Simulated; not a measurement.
Task: These are the eigenvalues of the occupied orbitals of an atom or ion with whole-number occupations (hartree). Method: scalar-relativistic Kohn-Sham, SCAN, spin-polarised, spherical densities, finite nucleus; meta-GGA in the generalised Kohn-Sham scheme; Fermi nuclear charge, rms radius of each element as measured or else 0.836 A^(1/3) + 0.57 fm; computed with a radial shooting solver on a logarithmic mesh with Libxc functionals.

orbital  eigenvalue
1s down   -4455.752
1s up     -4455.752
2s up     -900.5239
2s down   -900.5188
2p up     -758.8571
2p down   -758.8526
3s up     -285.3913
3s down   -285.3061
3p up     -245.8106
3p down   -245.7158
3d up     -212.3208
3d down   -212.2445
4s up     -122.7787
4s down   -122.6577
4p up     -108.7396
4p down   -108.6291
4d up     -95.47891
4d down   -95.36271
4f up     -83.11255

Which element is it, and in what charge state? The configuration may be excited. Open shells, if any, are filled with parallel spins first.

Result: Z = 93, neptunium, charge +46: Np46+ in [Kr] 4d10 4f1. The list shows which subshells hold electrons but not how many an open one holds; the 1s level, -4455.8 hartree, gives Z - s = 94.4 by -(Z - s)^2/2, which with screening and relativity narrows Z to a few neighbours, and the depths of the outer levels then fix element, charge and occupations together.

Run time: the run behind this took 0.2 s (wall time) on one thread (processor not recorded).
